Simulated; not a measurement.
A set of 12 reactions (isomerisation), with CCSD(T)/CBS values in kJ/mol:

```tsv
reaction	ΔE
`[NH]=[Nb]([OH])([Cl])[Cl]` → `[NH2][Nb](=[O])([Cl])[Cl]`	-56.0
`C=C(S)[SeH]` → `C[Se]C=S`	-18.8
`OC(F)([SiH3])[SiH3]` → `FC[SiH2]O[SiH3]`	-277.5
`F[Si](Cl)(Cl)O[SiH3]` → `O[SiH2][Si](F)(Cl)Cl`	142.0
`FC(F)C(F)COC(F)(F)F` → `FCC(F)C(F)(F)OC(F)F`	24.7
`C#CCCCO` → `C=C(C=O)CC`	-119.1
`C/C=C\C=O` → `C=C=C(C)O`	85.8
`B[CH2][Al]([OH])[Cl]` → `O[B]([AlH2])CCl`	295.4
`CCC(F)S` → `CSC(C)F`	4.5
`FC1=NC[Se]1` → `FC1N=C[Se]1`	24.1
`CC1(C)CCCC1` → `CCC1CCCC1`	9.4
`CB(C)N=C=O` → `BC(=C=N)OC`	393.1
```

Calculated with an electronic-structure code (gas phase, PBE0-D4/def2-TZVP geometries, no zero-point term in ΔE). CBS: MP2 limit from def2 TZ/QZ plus the TZ coupled-cluster correction, frozen cores. Functionals use def2-TZVPP. B3LYP here is the variant with VWN-RPA as its local correlation; programs differ in this. Elements past krypton have def2 core potentials. For Nb, Se outer-core shells are correlated without core-valence functions, which leaves a few kJ/mol of doubt a bond. Scalar relativity is left out up to krypton. Each species was taken in one conformer, which may not be the lowest. Close contacts that the SMILES don't draw, and that count in the energies: Cl···Al 2.60 Å in `O[B]([AlH2])CCl`.

(1) Give the mean, mean absolute and largest difference (level minus CCSD(T)/CBS, kJ/mol) for: ωB97X-V, B2PLYP, PBE, r2SCAN, PBE0, B3LYP, SCS-MP2/def2-TZVPP, CCSD/def2-TZVPP, HF/def2-QZVPP, MP2/def2-QZVPP, SCS-MP2/def2-QZVPP, HF/CBS(def2), MP2/CBS(def2), CCSD/CBS(def2). (An estimate is asked.)

The largest T1 diagnostic in the set is 0.021, for `[NH2][Nb](=[O])([Cl])[Cl]` (customary mark 0.02).

CCSD(T)/CBS is a level of theory with its own doubt, and the functionals carry their triple-zeta basis error, so these figures describe this set and don't rank the functionals.

## Answers

(1) The calculation gave: 
| level | mean | mean absolute | largest |
| --- | --- | --- | --- |
| ωB97X-V | -1.0 | 5.7 | -13.1 |
| B2PLYP | -1.3 | 4.6 | -9.2 |
| PBE | -6.7 | 13.5 | 36.3 |
| r2SCAN | -2.4 | 6.3 | -20.2 |
| PBE0 | -2.9 | 8.5 | 18.6 |
| B3LYP | -3.7 | 4.6 | -14.1 |
| SCS-MP2/def2-TZVPP | 1.7 | 5.5 | -11.7 |
| CCSD/def2-TZVPP | 1.3 | 2.7 | 6.4 |
| HF/def2-QZVPP | 3.5 | 13.5 | -41.1 |
| MP2/def2-QZVPP | 3.1 | 7.1 | 19.7 |
| SCS-MP2/def2-QZVPP | 1.8 | 5.7 | -14.6 |
| HF/CBS(def2) | 3.5 | 13.6 | -41.6 |
| MP2/CBS(def2) | 3.2 | 6.9 | 19.7 |
| CCSD/CBS(def2) | 1.3 | 2.9 | -7.9 |

Wall times of runs on species here (7 to 21 atoms): PBE0-D4/def2-TZVPP single point (24 runs), 1.6 to 12 s each on 2 to 5 threads, plus one NVIDIA H100 GPU for 4 of the runs; MP2/def2-QZVPP single point (24 runs), 8 to 43 s each on 2 to 5 threads, plus one NVIDIA H100 GPU for 4 of the runs; PBE0-D4/def2-TZVP relaxation (24 runs), 12 s to 3.5 min each on 2 to 5 threads, plus one NVIDIA H100 GPU for 4 of the runs; PBE0-D4/def2-TZVP vibrational analysis (18 runs), 73 s to 4.7 min each on 4 to 5 threads, plus one NVIDIA H100 GPU for 2 of the runs. They ran on various AMD EPYC, Arm Neoverse and Intel Xeon processors. The hosts and some GPUs were shared, and the program was a development build.
